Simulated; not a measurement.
Isolated molecules relaxed with PBE0-D4/def2-TZVP; ΔE leaves out vibrations. CCSD(T)/CBS adds triple-zeta CCSD(T) − MP2 to the extrapolated MP2 energy (def2 sets, frozen cores). DFT in def2-TZVPP. B3LYP here is the variant with VWN-RPA as its local correlation; programs differ in this. def2 core potentials past Kr. For Br, In outer-core shells are correlated without core-valence functions, which leaves a few kJ/mol of doubt a bond. Scalar relativity is left out up to krypton. One conformer a species, not always the lowest.

`[SiH3][O][In]([SH])[Br]` + `[CH3][Zn][N](C)C` → `[CH3][In]([SH])[Br]` + `C[N](C)[Zn][O][SiH3]`  (redistribution)

Task: Is it downhill or uphill in electronic energy at CCSD(T)/CBS, and by how much? (An estimate is asked.)

Result: Computed: Downhill: ΔE = -24.0 kJ/mol.

Task: What do these levels give: PBE0-D4, B3LYP-D4, ωB97X-V, PBE, B3LYP, MP2/def2-TZVPP, SCS-MP2/def2-TZVPP, CCSD/def2-TZVPP, CCSD(T)/def2-TZVPP, MP2/def2-QZVPP, SCS-MP2/def2-QZVPP, HF/CBS(def2)? (Estimate.)

Result: Computed: PBE0-D4 -24.6, B3LYP-D4 -23.1, ωB97X-V -25.0, PBE -20.3, B3LYP -24.9, MP2/def2-TZVPP -27.2, SCS-MP2/def2-TZVPP -28.4, CCSD/def2-TZVPP -29.7, CCSD(T)/def2-TZVPP -26.7, MP2/def2-QZVPP -26.2, SCS-MP2/def2-QZVPP -27.6, HF/CBS(def2) -38.0 kJ/mol.

Largest T1 diagnostic among the species: 0.015.

In def2-TZVPP, CCSD(T) changes the Hartree–Fock value by +9.5 kJ/mol (the triples alone add +3.0 kJ/mol) and MP2 by +9.0 kJ/mol. From PBE to PBE0 (25 % exact exchange), in def2-TZVPP and without D4, ΔE moves by −5.4 kJ/mol.

Wall-clock times of runs on species here (8 to 15 atoms): PBE0-D4/def2-TZVPP single point (4 runs), 3.1 to 8.6 s each on 2 to 4 threads, plus one NVIDIA H100 GPU for one of the runs; PBE0-D4/def2-TZVP vibrational analysis (3 runs), 2.3 to 5 min each on 2 to 4 threads, plus one NVIDIA H100 GPU for 2 of the runs. The processor was AMD EPYC 7R13 (where recorded). Some hosts and some GPUs were shared with other jobs. The program was a development build.
